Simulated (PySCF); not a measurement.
Predicted microwave data (PBE0-D3(BJ)/def2-SVP geometry optimisation, gas phase (PySCF)) for one isomer of C4H9NO2:

* Rotational constants: A = 4228, B = 1853, C = 1607 MHz
* Dipole components: |μa| = 2.55 D, |μb| = 1.49 D, |μc| = 1.92 D
* Inertial defect: -77.73 u·Å²
* κ: -0.81

Task: Which structure is it? (One computed conformer of each.)
A. `[CH3:1][CH2:2][O:3][CH2:4][C:5]([NH2:6])=[O:7]` with C1–C2–O3–C4 -179°, C2–O3–C4–C5 180°, O3–C4–C5–N6 0°, C4–C5–N6–H 0° and 180° (2-ethoxyacetamide)
B. `[CH3:1][CH2:2][CH2:3][CH2:4][N+:5](=[O:6])[O-:7]` with C1–C2–C3–C4 57°, C2–C3–C4–N5 57°, C3–C4–N5–O6 -119°
C. `[CH3:1][NH:2][C:3](=[O:4])[CH2:5][O:6][CH3:7]` with C1–N2–C3–O4 0°, N2–C3–C5–O6 -18°, C3–C5–O6–C7 -82°
D. `CC(C)(C)[N+](=O)[O-]`

Result: B. It is CCCC[N+](=O)[O-], an asymmetric top, point group C1. The candidates at the same level (rigid rotor, commonest isotopes):

| SMILES | A (MHz) | B (MHz) | C (MHz) | μa (D) | μb (D) | μc (D) | Δ (u·Å²) | point group | rotor |
| --- | --- | --- | --- | --- | --- | --- | --- | --- | --- |
| CCCC[N+](=O)[O-] | 4228 | 1853 | 1607 | 2.55 | 1.49 | 1.92 | -77.73 | C1 | asymmetric top |
| CNC(=O)COC | 4288 | 1798 | 1434 | 1.43 | 2.74 | 0.11 | -46.58 | C1 | asymmetric top |
| CCOCC(N)=O | 7706 | 1230 | 1082 | 3.49 | 1.45 | 0.00 | -9.58 | Cs | near-prolate asymmetric top |
| CC(C)(C)[N+](=O)[O-] | 3409 | 2536 | 2140 | 3.64 | 0.05 | 0.00 | -111.44 | Cs | asymmetric top |

`CNC(=O)COC` has C 11 % too low; `CC(C)(C)[N+](=O)[O-]` has B 37 % too high; `CCOCC(N)=O` has A 82 % too high. No structure here is proved a minimum.

Cost: 4 timed runs behind this (PBE0-D3(BJ)/def2-SVP geometry optimisation; inputs of 16 atoms) needed 38 to 57 s of wall time each, on one thread of Intel Xeon 6975P-C or Intel Xeon Platinum 8559C (where recorded). Some hosts were shared, so the times are rough.
